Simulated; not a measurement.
The gradient vanishes at this geometry of TaH4.

```xyz
5

Ta     0.0000     0.0000     0.0000
H      0.0581     0.0000     1.7779
H      1.6956     0.0000    -0.5379
H     -0.8769     1.4181    -0.6201
H     -0.8769    -1.4181    -0.6201
```
Charge 0, spin multiplicity 2.

Q: Is this stationary point a minimum or a saddle point for CCSD(T)/def2-TZVP with def2 ECPs, unrestricted, no frozen orbitals as run? Give the evidence from the Hessian.

A: First-order saddle, 700i cm⁻¹. Vibrational wavenumbers (cm⁻¹): 700i, 500, 500, 501, 701, 1873, 1873, 1884, 1926. The lowest imaginary mode moves mainly H2, H3, H4, H5. Stepping along it and relaxing lowers the energy by 0.18 kcal/mol: the bonds are kept, in a shape that is tetrahedral (that point against this one: another conformation or arrangement), and the point group is then D2d (minimum). At the final point <S²> of the reference = 0.76. Frozen orbitals beyond the core potentials: 0. Spin–orbit coupling is left out, which matters for heavy atoms. The multiplicity was held at 2; other spin states were not compared, and one may lie lower.
